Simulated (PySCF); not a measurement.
**MF for M along the halogens**

CCSD(T) with triple-zeta basis sets in PySCF, for the lowest determinant that a PBE0 search found; no spin–orbit coupling. De refers to high-spin ground-configuration atoms.

```csv
M,basis,"reference, frozen orbitals",state (unpaired electrons),Re (Å),ωe (cm⁻¹),De (eV)
F,x2c-TZVPPall,"RHF, 2",singlet (closed shell),1.417,915,1.50
Cl,x2c-TZVPPall,"RHF, 6",singlet (closed shell),1.639,774,2.45
Br,def2-TZVPP,"RHF, 10",singlet (closed shell),1.766,671,2.50
I,def2-TZVPP,"RHF, 5",singlet (closed shell),1.911,619,2.73
At,def2-TZVPP,"RHF, 5",singlet (closed shell),2.008,577,2.68
```

The shortest bond is that of F2 (1.417 Å), the longest that of AtF (2.008 Å).

The rows differ in basis set, which adds steps of its own.

Down a group the atoms grow and get heavier, so bonds lengthen and wavenumbers fall; this series shows no clear exception.

Correlated steps freeze the inner cores (2 to 10 orbitals); shallow outer-core shells are correlated. Spin–orbit coupling is left out, which matters for elements this heavy, above all for dissociation energies. Where the molecule has an RHF reference, its open-shell atoms are computed with UHF.
